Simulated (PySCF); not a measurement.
CH9NOSi2.
SMILES with atom numbers: `[CH3:1][N:2]([SiH3:3])[SiH2:4][OH:5]` (hydrogens: H6, H7, H8 on C1; H9, H10, H11 on Si3; H12, H13 on Si4; H14 on O5)

Computed by this run: PBE0-D3(BJ)/def2-SVP geometry optimisation, gas phase in PySCF 2.14.0; density fitting, grid level 1; the optimiser is geomeTRIC in internal coordinates, started from a GFN2-xTB structure with every atom displaced at random (about 0.01 Å).

Step 6: E = -20457.5980 eV
```
atom  x, y, z in Å  |  force x, y, z in eV/Å
C1     -1.0141   -1.3623    0.2108    0.014   0.059  -0.012
N2     -0.1998   -0.1524    0.2522   -0.043   0.007   0.061
Si3    -1.0494    1.3432    0.5656    0.044  -0.020  -0.018
Si4     1.4887   -0.2578   -0.1697   -0.130  -0.168  -0.075
O5      2.3766    0.8933    0.6142    0.179   0.229   0.029
H6     -1.5286   -1.5017   -0.7573   -0.004  -0.011  -0.012
H7     -1.7906   -1.3435    0.9953    0.004  -0.012   0.008
H8     -0.3950   -2.2563    0.3894    0.003  -0.021  -0.007
H9     -1.9847    1.7240   -0.5411   -0.015  -0.003   0.000
H10    -1.8697    1.1813    1.8084   -0.005   0.007  -0.004
H11    -0.0430    2.4262    0.7521   -0.002   0.005  -0.017
H12     1.7892   -0.0002   -1.6066   -0.007  -0.009   0.007
H13     1.8790   -1.6594    0.1872    0.014   0.004  -0.019
H14     2.3336    0.9479    1.5715   -0.052  -0.067   0.059
```

Step 7: E = -20457.6045 eV
```
atom  x, y, z in Å  |  force x, y, z in eV/Å
C1     -1.0032   -1.3579    0.2513    0.080  -0.063  -0.021
N2     -0.1994   -0.1437    0.1795   -0.030   0.047   0.074
Si3    -1.0582    1.3486    0.4809    0.019   0.042  -0.073
Si4     1.5046   -0.2174   -0.1858   -0.158  -0.215  -0.077
O5      2.3872    0.7650    0.8100    0.160   0.223  -0.009
H6     -1.5946   -1.5333   -0.6650   -0.005   0.002  -0.022
H7     -1.7142   -1.3169    1.0956    0.015  -0.018   0.017
H8     -0.3633   -2.2442    0.4048   -0.050   0.050  -0.010
H9     -2.1494    1.5887   -0.5192    0.021  -0.025   0.019
H10    -1.7027    1.2993    1.8333    0.013   0.006  -0.001
H11    -0.0761    2.4678    0.4206    0.005   0.011   0.005
H12     1.8869    0.2634   -1.5420   -0.044   0.008   0.002
H13     1.8333   -1.6732   -0.0493    0.038   0.035   0.004
H14     2.2412    0.7360    1.7573   -0.064  -0.105   0.090
```

Step 8: E = -20457.6113 eV
```
atom  x, y, z in Å  |  force x, y, z in eV/Å
C1     -0.9952   -1.3662    0.2614    0.030  -0.072  -0.006
N2     -0.2081   -0.1431    0.1781    0.061   0.015   0.059
Si3    -1.0527    1.3600    0.4626   -0.065   0.022  -0.071
Si4     1.4961   -0.2070   -0.1845   -0.072  -0.128  -0.039
O5      2.3758    0.7428    0.8531    0.089   0.139  -0.055
H6     -1.5968   -1.5478   -0.6471   -0.012   0.003  -0.015
H7     -1.6942   -1.3376    1.1163    0.012  -0.008   0.014
H8     -0.3425   -2.2462    0.4031   -0.064   0.083  -0.013
H9     -2.1694    1.5716   -0.5165    0.031  -0.022   0.023
H10    -1.6646    1.3575    1.8308    0.017   0.003   0.003
H11    -0.0713    2.4755    0.3438    0.012  -0.007   0.004
H12     1.8708    0.3221   -1.5238   -0.019   0.024   0.003
H13     1.8338   -1.6645   -0.1005    0.023   0.038   0.017
H14     2.2103    0.6650    1.7950   -0.042  -0.088   0.076
```

Problem. Estimate the geometry and energy of step 9. (The exact step hangs on the optimiser's Hessian estimate; all steps are aligned on step 8, rigid shifts and turns removed.)

Solution. E = -20457.6206 eV, largest force 0.159 eV/Å
```
atom  x, y, z in Å  |  force x, y, z in eV/Å
C1     -0.9754   -1.3680    0.3168    0.017  -0.113  -0.002
N2     -0.2132   -0.1413    0.1380    0.091   0.046  -0.024
Si3    -1.0498    1.3754    0.3608   -0.142   0.054  -0.032
Si4     1.4982   -0.1501   -0.1802    0.085  -0.018   0.094
O5      2.3481    0.5839    1.0579   -0.078  -0.056  -0.127
H6     -1.6492   -1.5714   -0.5349   -0.012   0.020   0.006
H7     -1.5984   -1.3350    1.2289    0.014  -0.004   0.005
H8     -0.3060   -2.2405    0.4144   -0.043   0.079  -0.012
H9     -2.2959    1.4247   -0.4714    0.038  -0.007   0.007
H10    -1.4694    1.5693    1.7867    0.016  -0.006   0.003
H11    -0.1259    2.4742   -0.0435    0.011  -0.016   0.013
H12     1.8847    0.6362   -1.3801   -0.025   0.033   0.002
H13     1.8578   -1.5909   -0.3653   -0.009   0.006   0.048
H14     2.0864    0.3158    1.9439    0.036  -0.020   0.018
```

The energy changes by -0.0094 eV. The first-order estimate −F·Δx gives -0.0172 eV and the mean of the old and new forces, exact on a quadratic surface, -0.0020 eV. The step makes an angle of 87° with the force vector and moves no atom by more than 0.399 Å.

The cost below is that of the whole optimisation. The run took 2.1 min of wall time on Arm Neoverse V1, one thread, shared host, and the process peaked at 0.49 GiB of memory.
